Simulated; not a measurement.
C₂H₇GeNO (`[CH3][GeH2]/[N]=C\O`). Charge 0, multiplicity 1. Correlated methods include outer-core shells of Ge, which these sets cover unevenly. Scalar relativity is left out up to krypton.

```xyz
12

C    -1.917   -0.737    0.256
Ge   -0.420    0.459    0.569
N     0.504    0.602   -1.025
C     1.729    0.382   -1.183
O     2.664    0.012   -0.284
H    -2.509   -0.361   -0.579
H    -1.553   -1.734    0.007
H    -2.551   -0.802    1.142
H     0.476   -0.094    1.721
H    -0.871    1.876    0.957
H     2.203    0.476   -2.164
H     2.246   -0.080    0.584
```

Give the diagnostics of a CCSD(T)/def2-TZVPP run (frozen core). (An estimate is asked.)

The program gave: T1 = 0.0130, largest single amplitude 0.031, largest double 0.044, (T) share of the correlation energy 4.0 %, 9 CCSD cycles. The RHF solution is stable towards an unrestricted one. T1 lies under the customary mark of 0.02 for closed shells.
